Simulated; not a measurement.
A set of 12 reactions (group exchange), with CCSD(T)/CBS values in kJ/mol:

| reaction | ΔE |
| --- | --- |
| `C/C(F)=C/CF` + BH₃ → `BC/C=C(/C)F` + H–F | -103.2 |
| `N=C=C([SiH3])[SeH]` + `[AlH2][CH2]Cl` → `Cl[CH2][AlH][SeH]` + `N=C=C[SiH3]` | -179.0 |
| `N[SiH2]C[SiH2]N` + `OBCl` → `N[SiH2]B(O)Cl` + `C[SiH2]N` | 40.8 |
| `BCB` + `C=C(O)OC` → `B/C=C(/O)OC` + `BC` | -10.8 |
| `CC(C)[O][AlH2]` + `[SbH3]` → `[CH3][SbH2]` + `CC[O][AlH2]` | -6.7 |
| `CC[SiH2][AlH2]` + `BCO` → `OC[BH][AlH2]` + `CC[SiH3]` | 30.8 |
| `C[SiH](N)N` + `N[SiH3]` → `C[SiH](N)[SiH2]N` + NH₃ | 73.6 |
| `NC(=O)[SiH2]CCl` + CH₄ → `C[SiH2]C(N)=O` + `CCl` | -3.5 |
| `CB([SiH3])BS` + `CF` → `CB([SiH3])CF` + `BS` | -6.6 |
| `FC([SiH3])[TeH]` + SiH₄ → `[SiH3][TeH]` + `FC[SiH3]` | -86.2 |
| `CO[SiH2][O][GeH3]` + `CC(=N)S` → `N=[C](S)[GeH3]` + `CO[SiH2]OC` | 127.4 |
| `[NH2][GaH][Br]` + `FCCI` → `[NH2][GaH][CH2]F` + `BrCI` | 212.5 |

Calculated with an electronic-structure code (gas phase, PBE0-D4/def2-TZVP geometries, no zero-point term in ΔE). CCSD(T)/CBS adds triple-zeta CCSD(T) − MP2 to the extrapolated MP2 energy (def2 sets, frozen cores). This one scheme is used for every species. Double bonds are as drawn, so ΔE can hold a change between cis and trans. DFT in def2-TZVPP. B3LYP here is the variant with VWN-RPA as its local correlation; programs differ in this. def2 core potentials past Kr. For Br, Ga, Ge, I, Sb, Se, Te outer-core shells are correlated without core-valence functions, which leaves a few kJ/mol of doubt a bond. Scalar relativity is left out up to krypton. Each species was taken in one conformer, which may not be the lowest. Close contacts that the SMILES don't draw, and that count in the energies: O···B 1.68 Å in `BCO`.

Q: Give the mean, mean absolute and largest difference (level minus CCSD(T)/CBS, kJ/mol) for: PBE-D4, ωB97X-V, r2SCAN, PBE0, B3LYP, MP2/def2-TZVPP, SCS-MP2/def2-TZVPP, CCSD/def2-TZVPP, CCSD(T)/def2-TZVPP, HF/def2-QZVPP, MP2/def2-QZVPP, SCS-MP2/def2-QZVPP, HF/CBS(def2), MP2/CBS(def2). (Estimate.)

A: the program gave:
```json
{"level": "PBE-D4", "mean": "-4.2", "mean absolute": "8.3", "largest": "-21.2"}
{"level": "ωB97X-V", "mean": "1.2", "mean absolute": "4.0", "largest": "16.1"}
{"level": "r2SCAN", "mean": "-1.2", "mean absolute": "3.3", "largest": "-11.0"}
{"level": "PBE0", "mean": "-3.0", "mean absolute": "4.6", "largest": "-10.5"}
{"level": "B3LYP", "mean": "-1.5", "mean absolute": "6.9", "largest": "24.6"}
{"level": "MP2/def2-TZVPP", "mean": "1.7", "mean absolute": "5.0", "largest": "-13.8"}
{"level": "SCS-MP2/def2-TZVPP", "mean": "3.0", "mean absolute": "4.0", "largest": "11.0"}
{"level": "CCSD/def2-TZVPP", "mean": "2.0", "mean absolute": "3.7", "largest": "12.8"}
{"level": "CCSD(T)/def2-TZVPP", "mean": "1.6", "mean absolute": "2.3", "largest": "6.2"}
{"level": "HF/def2-QZVPP", "mean": "5.2", "mean absolute": "17.8", "largest": "60.2"}
{"level": "MP2/def2-QZVPP", "mean": "0.8", "mean absolute": "4.6", "largest": "-16.5"}
{"level": "SCS-MP2/def2-QZVPP", "mean": "2.1", "mean absolute": "3.5", "largest": "9.7"}
{"level": "HF/CBS(def2)", "mean": "5.2", "mean absolute": "17.8", "largest": "60.2"}
{"level": "MP2/CBS(def2)", "mean": "0.0", "mean absolute": "4.3", "largest": "-18.3"}
```

The largest T1 diagnostic in the set is 0.015, for `C[SiH2]C(N)=O` (customary mark 0.02).

CCSD(T)/CBS is a level of theory with its own doubt, and the functionals carry their triple-zeta basis error, so these figures describe this set and don't rank the functionals.

Wall times of runs on species here (2 to 15 atoms): PBE-D4/def2-TZVPP single point (48 runs), 0.2 to 3.8 s each on 2 to 4 threads, plus one NVIDIA H100 GPU for 4 of the runs; PBE0-D4/def2-TZVPP single point (48 runs), 0.15 to 4.7 s each on 2 to 4 threads, plus one NVIDIA H100 GPU for 4 of the runs; CCSD(T)/def2-QZVPP single point (12 runs), 0.75 s to 4.8 min each on 2 to 4 threads, plus one NVIDIA H100 GPU for one of the runs; MP2/def2-QZVPP single point (36 runs), 3.8 to 36 s each on 2 to 4 threads, plus one NVIDIA H100 GPU for 4 of the runs; CCSD(T)/def2-TZVPP single point (48 runs), 0.25 s to 15 min each on 2 to 4 threads, plus one NVIDIA H100 GPU for 4 of the runs; PBE0-D4/def2-TZVP vibrational analysis (34 runs), 1.2 s to 4.1 min each on 2 to 4 threads. They ran on various AMD EPYC, Arm Neoverse and Intel Xeon processors (where recorded). Some hosts and some GPUs were shared with other jobs. The program was a development build.
